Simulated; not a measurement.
Gas-phase electronic energies from the program, PBE0-D4/def2-TZVP geometries. CCSD(T)/CBS is the MP2 limit (def2-TZVPP, def2-QZVPP) plus CCSD(T) − MP2 in def2-TZVPP, frozen cores. This one scheme is used for every species. Functionals use def2-TZVPP. One conformer a species, not always the lowest.

Reaction (ligand exchange at the Si–O bond): `O[SiH](F)O[SiH2]F` + `BNC` → `BN(C)[SiH2]F` + `O[SiH](O)F`

`O[SiH](F)O[SiH2]F`:

Z-matrix (Å, degrees):
```
Si
F 1 1.591
O 1 1.622 2 106.8
O 1 1.618 2 110.6 3 -120.9
H 1 1.465 2 109.0 3 121.1
Si 3 1.622 1 150.9 2 39.1
H 4 0.958 1 120.2 2 65.0
F 6 1.592 3 109.2 1 54.8
H 6 1.478 3 110.4 1 -63.2
H 6 1.476 3 108.4 1 172.2
```

`BNC`:

```xyz
9

B     0.931   -1.032   -0.225
N    -0.206   -0.409    0.257
C    -0.598    0.965    0.047
H     1.700   -0.400   -0.894
H     1.114   -2.185    0.039
H    -0.854   -0.938    0.819
H     0.154    1.458   -0.568
H    -1.562    1.033   -0.468
H    -0.680    1.509    0.993
```

`BN(C)[SiH2]F`:

```xyz
12

B     1.252   -0.875    0.589
N     0.153   -0.120    0.167
C    -0.778    0.486    1.118
Si   -0.171    0.129   -1.517
F    -0.040    1.686   -1.859
H     1.992   -1.334   -0.231
H     1.429   -1.052    1.761
H    -0.505    0.196    2.132
H    -0.754    1.577    1.049
H    -1.804    0.158    0.926
H     0.806   -0.619   -2.327
H    -1.579   -0.230   -1.807
```

`O[SiH](O)F`:

Cartesian coordinates in Å:
```
O -0.410 -1.009 -0.814
Si -0.080 0.379 -0.025
O 0.037 0.061 1.558
F 1.283 0.960 -0.614
H -0.201 -1.066 -1.747
H -1.099 1.424 -0.190
H 0.469 -0.749 1.833
```

```
        level  ΔE (kcal/mol)
       B2PLYP           18.8
MP2/CBS(def2)           17.0
```

Problem. What does CCSD(T)/CBS give? (An estimate is asked.)

Solution. The calculation gave: +17.5 kcal/mol. The listed levels differ from it by 1.3, -0.5 kcal/mol.

Largest T1 diagnostic among the species: 0.012.

In def2-TZVPP, CCSD(T) changes the Hartree–Fock value by −4.4 kcal/mol (the triples alone add −0.7 kcal/mol) and MP2 changes it by −4.9 kcal/mol. The D4 term adds −0.9 kcal/mol with B3LYP and −0.4 kcal/mol with PBE0; it sums over pairs of atoms, weighted by their polarisabilities, and B3LYP, whose exchange is more repulsive, gets the larger term.

CCSD(T)/CBS has its own doubt, a few kJ/mol and more with outer-core shells, so smaller differences from it don't rank the levels.

B3LYP here is the variant with VWN-RPA as its local correlation; programs differ in this.

Wall-clock times of runs on species here (7 to 12 atoms): PBE0-D4/def2-TZVPP single point (4 runs), 0.85 to 2.9 s each on 2 to 4 threads; CCSD(T)/def2-QZVPP single point, 5.5 s on one NVIDIA H100 GPU, with 2 threads; MP2/def2-QZVPP single point (3 runs), 4.6 to 24 s each on 4 threads; PBE0-D4/def2-TZVP relaxation (4 runs), 4.7 to 72 s each on 2 to 4 threads; PBE0-D4/def2-TZVP vibrational analysis (3 runs), 28 s to 2.1 min each on 2 to 4 threads; CCSD(T)/def2-TZVPP single point (4 runs), 2.9 s to 3.3 min each on 2 to 4 threads, plus one NVIDIA H100 GPU for one of the runs. They ran on various AMD EPYC and Arm Neoverse processors (where recorded). Some hosts and some GPUs were shared with other jobs. The program was a development build.
